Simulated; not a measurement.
Rf II, 103 electrons, occupied as [Rn] 5f12 6d2 7s1 7p2 (not the ground configuration).

All-electron calculation, Dirac Kohn-Sham, BLYP, spin-unpolarised, spherical densities, finite nucleus; open shells are shared between the two j in proportion to 2j + 1; Fermi nuclear charge, rms radius 5.95 fm (estimated from 0.836 A^(1/3) + 0.57 fm). Program: a radial shooting solver on a logarithmic mesh with Libxc functionals.

Energy parts (hartree):
part                        energy
total                  -38712.3798
kinetic                 51358.7699
electron-nucleus      -103516.7831
Hartree                 14051.5405
exchange-correlation     -605.9071

Orbitals (lengths in bohr, moments of r in powers of bohr):
orbital      occ.  eigenvalue (hartree)   <1/r>       <r^4>  small-component weight
1s1/2           2             -5775.485   155.8   9.893e-08                1.71e-01
2s1/2           2             -1133.893   40.68  0.00001250                4.13e-02
2p1/2           2             -1100.514   40.87   6.791e-06                4.17e-02
2p3/2           4             -836.1790   26.31  0.00001646                3.32e-02
3s1/2           2             -297.7639   14.53   0.0004451                1.44e-02
3p1/2           2             -281.9158   14.49   0.0003663                1.44e-02
3p3/2           4             -219.1000   10.61   0.0006946                1.19e-02
3d3/2           4             -194.2193   10.51   0.0004254                1.18e-02
3d5/2           6             -182.5510   9.848   0.0005050                1.12e-02
4s1/2           2             -81.84762   6.223    0.008539                5.49e-03
4p1/2           2             -74.32604   6.127    0.008390                5.40e-03
4p3/2           4             -56.97344   4.802     0.01469                4.42e-03
4d3/2           4             -45.15902   4.632     0.01438                4.20e-03
4d5/2           6             -42.15672   4.396     0.01659                3.98e-03
4f5/2           6             -26.59470   4.169     0.01468                3.63e-03
4f7/2           8             -25.74137   4.080     0.01570                3.54e-03
5s1/2           2             -20.13193   2.849      0.1330                1.97e-03
5p1/2           2             -16.92969   2.741      0.1501                1.87e-03
5p3/2           4             -12.25747   2.229      0.2651                1.48e-03
5d3/2           4              -7.56977   2.017      0.3841                1.26e-03
5d5/2           6              -6.88199   1.921      0.4502                1.18e-03
5f5/2     5.14286              -1.58184   1.479       1.583                7.38e-04
5f7/2     6.85714              -1.46305   1.440       1.777                7.06e-04
6s1/2           2              -3.61841   1.221       2.784                5.20e-04
6p1/2           2              -2.58336   1.107       4.068                4.36e-04
6p3/2           4              -1.74734  0.8898       8.429                3.05e-04
6d3/2         0.8              -0.61227  0.6381       35.58                1.57e-04
6d5/2         1.2              -0.54959  0.5995       45.17                1.39e-04
7s1/2           1              -0.60118  0.4632       104.7                8.72e-05
7p1/2    0.666667              -0.38746  0.3838       222.7                5.98e-05
7p3/2     1.33333              -0.29249  0.3160       456.0                4.20e-05

The highest occupied level is 7p3/2 at -7.959 eV. Summed over all electrons, <r^2> = 88.74 bohr^2, which gives a Langevin (diamagnetic) susceptibility term of -70.3 x 10^-6 cm^3/mol.

The calculation behind this took 0.28 s of wall time on one thread (processor not recorded).
